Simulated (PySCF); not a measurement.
The same groups moved round the core (benzothiophene ethynyl+boryl). Isolated molecules, 0 K electronic values unless said otherwise. One relaxed conformer stands for each flexible species; it need not be the lowest. Strings in code marks are SMILES.

All values below come from PBE-D3(BJ)/def2-TZVP // PBE0-D3(BJ)/def2-SVP run with PySCF 2.14.0. All candidates: neutral, multiplicity 1. Excitations are Tamm–Dancoff values on a coarser integration grid. The basis has no diffuse functions, so Rydberg states are missing or too high.

```
Property                Value
-------------------  --------
HOMO–LUMO gap         2.58 eV
T1 excitation (TDA)   2.37 eV
LUMO                 -3.15 eV
```

Q: Say which member has these values.
A) `Bc1cc2c(C#C)cccc2s1`
B) `Bc1cc2ccsc2cc1C#C`
C) `Bc1cc(C#C)cc2sccc12`
D) `Bc1cc2sccc2cc1C#C`

A: C, `Bc1cc(C#C)cc2sccc12`. The others give `Bc1cc2ccsc2cc1C#C`: 2.72 eV, 2.58 eV, -2.93 eV; `Bc1cc2sccc2cc1C#C`: 2.68 eV, 2.54 eV, -3.04 eV; `Bc1cc2c(C#C)cccc2s1`: 2.44 eV, 2.20 eV, -3.26 eV
